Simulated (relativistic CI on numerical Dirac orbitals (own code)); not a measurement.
## Calculated levels, Cm LXXXIII

These numbers are calculated, not measured: Dirac-Coulomb-Breit CI, orbitals from a KLI potential per configuration, model QED, unscaled Slater integrals (own radial code, finite nucleus).

Configuration list (outside the closed core [Ne]): 3s2 3p2, 3s2 3p 3d, 3s 3p3, 3s2 3d2, 3p4, 3s 3p2 3d, 3p2 3d2, 3s 3p 3d2, 3p3 3d, 3s2 3d 4s, 3s2 3d 4p, 3s2 3p 4s, 3s 3p 3d 4s, 3s2 3p 4p, 3p3 4s, 3s 3p 3d 4p. Levels of other configurations are missing.

The lowest level is 3s2 3p2 3P_0, with 67 % of that term; Hund's rules for 3s2 3p2 give 3P with J = 0, in agreement.

```tsv
No.	Configuration	Term	J	E (eV)	%	Next component (%)	jj configuration (%)
1	3s2 3p2	3P	0	0.00	67	32 1S	3p1/2^2 (100)
2	3s2 3p2	3P	1	1284.49	100		3p1/2 3p3/2 (100)
3	3s2 3p2	1D	2	1296.52	66	34 3P	3p1/2 3p3/2 (100)
4	3s 3p3(2P°)	3P°	2	1548.82	48	24 5S°	3s 3p3/2 (97)
5	3s 3p3(2P°)	1P°	1	1580.56	22	22 3D°	3s 3p3/2 (71)
6	3s2 3p 3d	3F°	2	1589.95	74	19 1D°	3p1/2 3d3/2 (98)
7	3s2 3p 3d	3D°	1	1663.26	36	23 1P°	3p1/2 3d3/2 (71)
8	3s 3p2(1S)<2S> 3d	3D	1	1861.28	48	34 5F	3s 3p1/2^2 3d3/2 (100)
9	3s 3p2(1S)<2S> 3d	3D	2	1872.36	30	16 3F	3s 3p1/2^2 3d3/2 (99)
10	3s2 3p 3d	3P°	2	1888.15	47	35 3D°	3p1/2 3d5/2 (99)
11	3s2 3p 3d	3F°	3	1891.60	47	30 1F°	3p1/2 3d5/2 (100)
12	3s 3p2(1S)<2S> 3d	3D	3	2153.50	38	17 5D	3s 3p1/2^2 3d5/2 (100)
13	3s 3p2(1S)<2S> 3d	3D	2	2174.09	26	25 3F	3s 3p1/2^2 3d5/2 (99)
14	3s2 3p2	3P	2	2592.65	65	34 1D	3p3/2^2 (99)
15	3s2 3p2	1S	0	2621.07	67	32 3P	3p3/2^2 (99)
16	3s 3p3(2D°)	3D°	2	2816.03	49	44 5S°	3s 3p1/2 3p3/2^2 (94)
17	3s 3p3(2D°)	3D°	3	2844.14	95	3 3s2 3p 3d 3F°	3s 3p1/2 3p3/2^2 (95)
18	3s 3p3(2P°)	3P°	0	2855.20	78	22 3s2 3p 3d 3P°	3s 3p1/2 3p3/2^2 (78)
19	3s 3p3(2D°)	1D°	2	2872.96	46	19 3s2 3p 3d 3D°	3s 3p1/2 3p3/2^2 (60)
20	3s 3p3(2P°)	3P°	1	2877.23	24	18 3s2 3p 3d 3P°	3s 3p1/2 3p3/2^2 (69)
21	3s 3p3(2P°)	3P°	1	2898.54	34	27 3S°	3s 3p1/2 3p3/2^2 (99)
22	3s2 3p 3d	3F°	3	2928.53	48	38 1F°	3p3/2 3d3/2 (95)
23	3s2 3p 3d	3P°	0	2944.24	78	22 3s 3p3 3P°	3p3/2 3d3/2 (78)
24	3s2 3p 3d	3P°	1	2944.25	37	28 3D°	3p3/2 3d3/2 (69)
25	3s 3p3(2D°)	1D°	2	2946.93	31	30 3s2 3p 3d 3D°	3p3/2 3d3/2 (55)
26	3s 3p2(3P)<4P> 3d	5F	2	3105.59	35	21 3F	3s 3p1/2 3p3/2 3d3/2 (87)
27	3s 3p2(3P)<4P> 3d	5D	0	3112.00	77	16 3P	3s 3p1/2 3p3/2 3d3/2 (97)
28	3s 3p2(3P)<4P> 3d	5D	1	3115.12	48	24 5F	3s 3p1/2 3p3/2 3d3/2 (100)
29	3s 3p2(3P)<4P> 3d	5F	3	3123.69	40	36 3F	3s 3p1/2 3p3/2 3d3/2 (99)
30	3p4	3P	2	3147.10	34	17 1D	3p3/2^2 (51)
```

Energies count from the lowest computed level; ° marks odd parity. Percentages are summed over parent terms; the parents shown are those of the largest component, closed shells are left out there, and <> holds an intermediate term. Filled j subshells are mostly left out of the jj labels.

The mean weight of the leading LS term, summed over parents, in these 30 levels is 51 %, and that of the leading jj configuration (from the same eigenvectors) 89 %, so jj coupling describes them better and the LS labels are nominal.

At this charge energies of transitions that change n are usually good to better than 1 %, and those within a shell (Δn = 0) to a few per cent.

LS names give the leading component of a level, which can be under half, so a name can repeat, a term be missing and a line seem to break the LS rules.

Run time: the run behind this needed 0.73 s on one thread (processor not recorded).
